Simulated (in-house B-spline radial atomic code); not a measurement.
Spin-orbit splittings of orbital energies (j = l + 1/2 less j = l - 1/2) and ratios of mean radii (lower j over upper j) along the 59-electron series, configuration [Kr] 4d10 4f13. Computed with a radial B-spline atomic code at the basis-set limit: Dirac-Hartree-Fock, average of the configuration, finite nuclei.

```json
{"ion": "Pa32+", "Z": "91", "splitting of 4f (eV)": "11.41", "radius ratio of 4f": "0.98681", "splitting of 4d (eV)": "43.452", "radius ratio of 4d": "0.97284", "splitting of 3d (eV)": "171.8", "radius ratio of 3d": "0.96257"}
{"ion": "U33+", "Z": "92", "splitting of 4f (eV)": "12.243", "radius ratio of 4f": "0.98657", "splitting of 4d (eV)": "46.16", "radius ratio of 4d": "0.97235", "splitting of 3d (eV)": "180.88", "radius ratio of 3d": "0.96171"}
{"ion": "Np34+", "Z": "93", "splitting of 4f (eV)": "13.118", "radius ratio of 4f": "0.98632", "splitting of 4d (eV)": "48.995", "radius ratio of 4d": "0.97185", "splitting of 3d (eV)": "190.33", "radius ratio of 3d": "0.96084"}
{"ion": "Pu35+", "Z": "94", "splitting of 4f (eV)": "?", "radius ratio of 4f": "?", "splitting of 4d (eV)": "?", "radius ratio of 4d": "?", "splitting of 3d (eV)": "?", "radius ratio of 3d": "?"}
{"ion": "Am36+", "Z": "95", "splitting of 4f (eV)": "?", "radius ratio of 4f": "?", "splitting of 4d (eV)": "?", "radius ratio of 4d": "?", "splitting of 3d (eV)": "?", "radius ratio of 3d": "?"}
{"ion": "Cm37+", "Z": "96", "splitting of 4f (eV)": "16.014", "radius ratio of 4f": "0.98554", "splitting of 4d (eV)": "58.3", "radius ratio of 4d": "0.9703", "splitting of 3d (eV)": "220.97", "radius ratio of 3d": "0.95816"}
{"ion": "Bk38+", "Z": "97", "splitting of 4f (eV)": "17.074", "radius ratio of 4f": "0.98527", "splitting of 4d (eV)": "61.683", "radius ratio of 4d": "0.96976", "splitting of 3d (eV)": "231.99", "radius ratio of 3d": "0.95725"}
{"ion": "Cf39+", "Z": "98", "splitting of 4f (eV)": "18.184", "radius ratio of 4f": "0.98499", "splitting of 4d (eV)": "65.213", "radius ratio of 4d": "0.96922", "splitting of 3d (eV)": "243.42", "radius ratio of 3d": "0.95632"}
{"ion": "Es40+", "Z": "99", "splitting of 4f (eV)": "19.345", "radius ratio of 4f": "0.9847", "splitting of 4d (eV)": "68.896", "radius ratio of 4d": "0.96866", "splitting of 3d (eV)": "255.29", "radius ratio of 3d": "0.95539"}
{"ion": "Fm41+", "Z": "100", "splitting of 4f (eV)": "?", "radius ratio of 4f": "?", "splitting of 4d (eV)": "?", "radius ratio of 4d": "?", "splitting of 3d (eV)": "?", "radius ratio of 3d": "?"}
{"ion": "Md42+", "Z": "101", "splitting of 4f (eV)": "21.827", "radius ratio of 4f": "0.98412", "splitting of 4d (eV)": "76.735", "radius ratio of 4d": "0.96752", "splitting of 3d (eV)": "280.36", "radius ratio of 3d": "0.95349"}
```

Problem. Fill in the row of Pu35+.

Solution. splitting of 4f (eV): 14.038; radius ratio of 4f: 0.98607; splitting of 4d (eV): 51.96; radius ratio of 4d: 0.97134; splitting of 3d (eV): 200.15; radius ratio of 3d: 0.95996.

Problem. Fill in the row of Am36+.

Solution. splitting of 4f (eV): 15.003; radius ratio of 4f: 0.9858; splitting of 4d (eV): 55.061; radius ratio of 4d: 0.97083; splitting of 3d (eV): 210.36; radius ratio of 3d: 0.95906.

Problem. Fill in the row of Fm41+.

Solution. splitting of 4f (eV): 20.559; radius ratio of 4f: 0.98442; splitting of 4d (eV): 72.735; radius ratio of 4d: 0.9681; splitting of 3d (eV): 267.6; radius ratio of 3d: 0.95444.

Problem. With what power of Z does the column «splitting of 3d (eV)» change over this range?

Solution. A fit of the logarithm of its size against log Z from Z = 91 to 101 has slope 4.70. An unscreened hydrogenic electron would give 4 at low Z; screening and relativity both raise the apparent power.

Cost: 11 timed runs behind this took 0.6 to 1.5 s of wall time each (median 0.94 s), on one thread (processor not recorded).
